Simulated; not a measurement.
Two isomers of CH5FOSi2: A = `O=C[SiH2][SiH2]F`, B = `F[C@H]1O[Si@H]1[SiH3]`.

Program: an electronic-structure code. Geometries: PBE0-D4/def2-TZVP. ΔE: electronic, gas phase. CCSD(T)/CBS adds triple-zeta CCSD(T) − MP2 to the extrapolated MP2 energy (def2 sets, frozen cores). Functionals use def2-TZVPP. B3LYP here is the variant with VWN-RPA as its local correlation; programs differ in this. One conformer a species, not always the lowest.

Q: Which is lower in electronic energy at CCSD(T)/CBS, and by how much? (Best estimate.)

A: Computed: A, by 36.7 kcal/mol.

Q: Give E(B) − E(A) in kcal/mol with ωB97M-V, PBE-D4, r2SCAN-D4, CCSD/def2-TZVPP, B3LYP, B3LYP-D4, CCSD(T)/def2-TZVPP. (Best estimate.)

A: The calculation gave: ωB97M-V 34.6, PBE-D4 30.4, r2SCAN-D4 31.8, CCSD/def2-TZVPP 37.8, B3LYP 36.6, B3LYP-D4 36.7, CCSD(T)/def2-TZVPP 36.7. None reverses the order clearly.

Largest T1 diagnostic: 0.016.

From PBE to PBE0 (25 % exact exchange), in def2-TZVPP and without D4, E(B) − E(A) moves by +1.2 kcal/mol. In def2-TZVPP, CCSD(T) changes the Hartree–Fock value by −8.1 kcal/mol (the triples alone add −1.1 kcal/mol) and MP2 changes it by −8.4 kcal/mol.

Wall times of runs on species here (10 atoms): PBE-D4/def2-TZVPP single point (2 runs), 2.3 to 2.4 s each; CCSD(T)/def2-TZVPP single point (2 runs), 2.2 to 2.3 min each. They ran on 4 threads of Arm Neoverse V1 or Arm Neoverse V2. The hosts were shared with other jobs. The program was a development build.
